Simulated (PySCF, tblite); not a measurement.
Isomers of C5H15NSi3, one GFN2-xTB conformer each. Single-point energies are computed at PBE0/pcSseg-1 (PySCF, gas phase, no added dispersion term), electronic only.

**Question.** Rank them by PBE0/pcSseg-1 energy, lowest first (kJ/mol).
A. `[CH3:1]/[CH:2]=[CH:3]\[Si@@H:4]1[CH2:5][CH2:6][SiH2:7][SiH2:8][NH:9]1` with C2–C3–Si4–C5 -174°, C3–Si4–C5–C6 180°, Si4–C5–C6–Si7 69°, C5–C6–Si7–Si8 -48°, C6–Si7–Si8–N9 23°
B. `[CH2:1]=[C:2]([CH3:3])[C@:4]1([N:5]([SiH3:6])[SiH3:7])[CH2:8][SiH2:9]1` with C1–C2–C4–N5 126°, C2–C4–N5–Si6 -62°
C. `[CH:1]#[C:2][C@@:3]([CH3:4])([SiH2:5][CH3:6])[N:7]([SiH3:8])[SiH3:9]` with C2–C3–Si5–C6 -56°, C2–C3–N7–Si8 158°

**Answer.** A (0.0), B (244.5), C (268.4).

As drawn, the lowest has an N–H bond, an Si–Si bond and a C=C bond outside aromatic rings, which the highest lacks; the highest has a C≡C bond, which the lowest lacks. GFN2-xTB itself gives, in the same order: 0.0, 36.0, 53.4. Both levels put the same isomer lowest; measured from each level's own lowest isomer, the values differ by up to 215.0 kJ/mol (C#C[C@@](C)([SiH2]C)N([SiH3])[SiH3]: 53.4 against 268.4).

**Question.** Which frontier levels, dipoles and rotational constants go with these structures?

**Answer.** 
```
                              SMILES  HOMO (eV, PBE0/pcSseg-1)  LUMO (eV)  dipole (D)       A, B, C (MHz)
      C/C=C\[Si@@H]1CC[SiH2][SiH2]N1                     -6.99      -0.44        1.40  1814, 574.7, 465.2
C=C(C)[C@]1(N([SiH3])[SiH3])C[SiH2]1                     -6.59      -0.49        0.81  1107, 946.8, 724.3
 C#C[C@@](C)([SiH2]C)N([SiH3])[SiH3]                     -6.52       0.00        1.44  1240, 791.6, 633.0
```

**Question.** What happens when harmonic zero-point energies from GFN2-xTB frequencies are added?

**Answer.** 
```tsv
SMILES	ZPE (kJ/mol)	electronic (kJ/mol)	with ZPE (kJ/mol)
C/C=C\[Si@@H]1CC[SiH2][SiH2]N1	476.8	0.0	0.0
C=C(C)[C@]1(N([SiH3])[SiH3])C[SiH2]1	452.7	244.5	220.4
C#C[C@@](C)([SiH2]C)N([SiH3])[SiH3]	448.1	268.4	239.7
```

The zero-point energies span 28.7 kJ/mol. The order is unchanged.

Wall time of the runs with 24 atoms in the input: PBE0/pcSseg-1 NMR shielding in PySCF (3 runs), 67 s to 2.8 min each. They ran on one thread of various Arm Neoverse and Intel Xeon processors. The times give a sense of scale. The hosts were shared with other jobs.
